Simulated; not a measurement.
Reactions of `B[NH][Al]([F])[SH]`.

Computed with an electronic-structure code on PBE0-D4/def2-TZVP structures; ΔE is electronic, products minus reactants. CBS: MP2 limit from def2 TZ/QZ plus the TZ coupled-cluster correction, frozen cores. This one scheme is used for every species, atoms too. Functionals use def2-TZVPP. No spin–orbit coupling; open shells (•) take unrestricted orbitals. Spin–orbit coupling would lower the free atoms: a little for Al, B, F, S. One conformer a species, not always the lowest. Close contacts that the SMILES don't draw, and that count in the energies: H···Al 2.02 Å in `B[NH][Al]([F])[SH]`.

| reaction | PBE-D4 (kcal/mol) | B2PLYP (kcal/mol) | CCSD(T)/CBS(def2) (kcal/mol) |
| --- | --- | --- | --- |
| `B[NH][Al]([F])[SH]` → Al• + B• + F• + 4 H• + N• + S• | 798.8 | 780.0 | 789.0 |
| `B[NH][Al]([F])[SH]` + `N=C([SiH3])S` → `BSC(=N)[SiH3]` + `[NH2][Al]([F])[SH]` | 6.3 | 5.7 | 6.0 |
| `B[NH][Al]([F])[SH]` + H₂O → `[OH][Al]([F])[SH]` + `BN` | -14.6 | -17.9 | -14.5 |
| `B[NH][Al]([F])[SH]` + NH₃ → `[NH2][Al]([F])[SH]` + `BN` | -4.7 | -7.1 | -4.8 |

Largest T1 diagnostic: 0.018, for Al•.

Wall times of runs on species here (3 to 11 atoms): PBE-D4/def2-TZVPP single point (8 runs), 0.25 to 2.8 s each; PBE0-D4/def2-TZVP vibrational analysis (7 runs), 0.8 s to 2.2 min each. They ran on 2 to 4 threads of various AMD EPYC and Intel Xeon processors (where recorded). Some hosts were shared, and the program was a development build.
